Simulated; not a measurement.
The numbers below are computed, except where a source is named.
All-electron atom: the bohrium ion Bh3+ in [Xe] 4f14 5d10 5f14 6s1 6p6 6d4 6f1 (not the ground configuration). Code: a radial shooting solver on a logarithmic mesh with Libxc functionals. Model: scalar-relativistic Kohn-Sham, Wu-Cohen GGA, spin-unpolarised, spherical densities, finite nucleus; Fermi nuclear charge, rms radius 5.97 fm (estimated from 0.836 A^(1/3) + 0.57 fm).

Normalised radial functions P(r) = r R(r), r in bohr:

r	6s
0.0004697	0.0819
0.0005511	0.0898
0.0006468	0.0982
0.0007651	0.1074
0.0008979	0.1167
0.001054	0.1261
0.001236	0.1357
0.001463	0.1457
0.001716	0.1548
0.002014	0.1631
0.002364	0.1701
0.002796	0.1755
0.003281	0.1778
0.003851	0.1766
0.004519	0.1709
0.005345	0.1587
0.006273	0.1401
0.007361	0.1137
0.008639	0.0786
0.01022	0.0325
0.01199	-0.0196
0.01407	-0.0773
0.01651	-0.1366
0.01938	-0.1917
0.02293	-0.2358
0.0269	-0.2546
0.03157	-0.2407
0.03705	-0.1867
0.04383	-0.0852
0.05143	0.0452
0.06036	0.1862
0.07083	0.3031
0.08378	0.3549
0.09832	0.3007
0.1154	0.1363
0.1354	-0.1049
0.1602	-0.3547
0.188	-0.4816
0.2206	-0.4154
0.2589	-0.1448
0.3062	0.2609
0.3593	0.5874
0.4217	0.6811
0.4948	0.4601
0.5807	-0.0159
0.6869	-0.5975
0.8061	-1.0233
0.946	-1.2007
1.11	-1.1250
1.313	-0.8669
1.541	-0.5718
1.808	-0.3200
2.122	-0.1505
2.511	-0.0554
2.946	-0.0171
3.457	-0.0041
4.057	-0.0007
4.799	-0.0001
5.632	0.0000
6.609	0.0000
7.756	0.0000
9.175	0.0000
10.77	0.0000
12.64	0.0000

6s: eigenvalue -135.56 eV, 5 radial nodes at r = 0.0113, 0.0488, 0.127, 0.276, 0.578 bohr, <r> = 1.04 bohr, 90 % of the charge inside 1.47 bohr.

The run behind this took 0.21 s of wall time on one thread (processor not recorded).
